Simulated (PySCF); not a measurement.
Isomers of C5H15GeN, from PySCF, PBE0-D3(BJ)/def2-SVP geometry optimisation, gas phase. One conformer each, no zero-point energy, no frequencies.

Question: Which isomer lies lower at this level?
A. `[CH3:1][NH:2][GeH2:3][C:4]([CH3:5])([CH3:6])[CH3:7]` with C1–N2–Ge3–C4 165°: A = 3084, B = 1115, C = 1023 MHz, dipole 0.74 D
B. `[CH3:1][CH2:2][CH2:3][GeH2:4][N:5]([CH3:6])[CH3:7]` with C1–C2–C3–Ge4 -178°, C2–C3–Ge4–N5 55°, C3–Ge4–N5–C6 56°: A = 2627, B = 1000, C = 837.6 MHz, dipole 0.47 D

Answer: A. That is `C[NH][GeH2][C](C)(C)C`, 4.6 kcal/mol below the other.

```tsv
SMILES	mapped SMILES	E (Eh)	relative (kcal/mol)	relative (kJ/mol)	dipole (D)
C[NH][GeH2][C](C)(C)C	[CH3:1][NH:2][GeH2:3][C:4]([CH3:5])([CH3:6])[CH3:7]	-2330.31876	0.0	0.0	0.74
CC[CH2][GeH2][N](C)C	[CH3:1][CH2:2][CH2:3][GeH2:4][N:5]([CH3:6])[CH3:7]	-2330.31141	4.6	19.3	0.47
```

As drawn, the lower has an N–H bond, which the higher lacks.

Of two timed runs behind this (PBE0-D3(BJ)/def2-SVP geometry optimisation; inputs of 22 atoms), the shorter took 2.7 min of wall time and the longer 3.2 min, on one thread of Arm Neoverse V1 or Intel Xeon Platinum 8259CL. The hosts were shared, so the times are rough.
